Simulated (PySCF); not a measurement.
# J couplings in B(OMe2)F3

Bonds: B1-O2 1.693 Å, B1-F11 1.352 Å, B1-F12 1.358 Å, B1-F13 1.353 Å, O2-C3 1.424 Å, O2-C4 1.423 Å. C3 carries H5, H6, H7; C4 carries H8, H9, H10.

Couplings: B3LYP/pcJ-1 (spin–dipole term only in couplings to heteroatoms) in PySCF 2.14.0 with density-fitted response routines, geometry PBE0-D3(BJ)/def2-SVP; gas phase, one conformer, non-relativistic. Couplings are averaged over pairs made equivalent by symmetry, fast rotation or ring inversion, so a value needn't be that of the named pair in this geometry, while other rotamers aren't included; one pair stands for each set, and the list holds those of at least 1.5 Hz over up to four bonds, among pairs with at least one B or C or H or F atom (others weren't computed).

Isotopes: ¹³C, ¹H, ¹¹B, ¹⁹F, ¹⁷O. Couplings to quadrupolar nuclei such as 17O and 33S are rarely resolved in practice.

| pair | bonds | J (Hz) |
| --- | --- | --- |
| B1, F11 | 1 | -53.1 |
| O2, C3 | 1 | 16.8 |
| C3, H5 | 1 | 154.4 |
| O2, H5 | 2 | ? |
| O2, F11 | 2 | ? |
| H5, H6 | 2 | -11.2 |
| F11, F12 | 2 | -40.5 |
| C3, H8 | 3 | 4.5 |
| C3, F11 | 3 | ? |

Q: Estimate the withheld couplings, with signs.

A: 
- ²J(O2,H5) = -4.8 Hz (mean over equivalent pairs that range from -8.0 to -1.9 Hz in this conformer)
- ²J(O2,F11) = -21.7 Hz (mean over equivalent pairs that range from -24.9 to -15.5 Hz in this conformer)
- ³J(C3,F11) = 3.0 Hz (mean over equivalent pairs that range from 0.6 to 6.9 Hz in this conformer)

Cost: the B3LYP/pcJ-1 indirect spin-spin coupling run behind this (13 atoms in its input) needed 1.9 min on one thread of Intel Xeon at 2.5 GHz, with a peak memory of 0.97 GiB. The host was shared with other jobs.
